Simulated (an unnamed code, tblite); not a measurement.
Series Ta(S)X3: vertical triplet (eV) at several levels, gas phase, relaxed structures; the unnamed code, xTB through tblite. Core potentials for Ta in the def2 sets, no spin–orbit coupling. xTB has no spin-polarisation term. Names give formal oxidation states. The structures are stationary points that may keep the symmetry of their start. Remarks come from the PBE and PBE0 runs and from stability tests at other levels; not every state was tested. HOMO above LUMO (over both spins in singlets and doublets, within one spin in higher multiplets; at PBE or PBE0), or a gap under 0.15 eV within one spin, warns that the state may not be the lowest or that an electron is smeared out.

| species | state | geometry | GFN2-xTB | PBE-D4/def2-TZVP | r2SCAN-D4/def2-TZVP | PBE0-D4/def2-TZVP | remarks |
| --- | --- | --- | --- | --- | --- | --- | --- |
| TaSCl3 | singlet | r2SCAN-D4/def2-SVP | 2.69 | 3.43 | 3.35 | 3.22 | – |
| TaSF3 | singlet | PBE0-D4/def2-SVP | 3.29 | 4.08 | 3.97 | 3.79 | – |
| TaS(OH)3 (TaSO3H3) | singlet | PBE-D4/def2-SVP | 3.52 | 4.18 | 4.12 | 3.95 | – |
| TaS(OSiH3)3 (TaSi3SO3H9) | singlet | r2SCAN-D4/def2-SVP | 3.37 | 4.11 | 4.05 | 3.90 | – |
| TaS(NMe2)3 (C6H18N3STa) | singlet | PBE-D4/def2-SVP | 2.50 | 3.58 | 3.67 | 3.82 | gap within one spin near zero at PBE or PBE0 (triplet) |
| TaS(OiPr)3 (C9H21O3STa) | singlet | PBE-D4/def2-SVP | 3.53 | 4.04 | 4.01 | 3.88 | – |

Question: Estimate the column for GFN1-xTB.

Answer: TaSCl3 3.19; TaSF3 3.68; TaS(OH)3 (TaSO3H3) 3.92; TaS(OSiH3)3 (TaSi3SO3H9) 3.53; TaS(NMe2)3 (C6H18N3STa) 2.55; TaS(OiPr)3 (C9H21O3STa) 3.71.

Over the 6 species that have every level, the mean is 3.43 at GFN1-xTB, 3.15 at GFN2-xTB, 3.90 at PBE-D4/def2-TZVP, 3.86 at r2SCAN-D4/def2-TZVP, 3.76 at PBE0-D4/def2-TZVP.

Time and hardware: 99 timed runs behind this (inputs of 5 to 35 atoms) took up to 2.1 min of wall time each (median 6 s), on 1 to 4 threads of various AMD EPYC and Arm Neoverse processors, plus one NVIDIA H100 GPU for 29 of the runs. The hosts and some GPUs were shared, and the unnamed code was a development build.
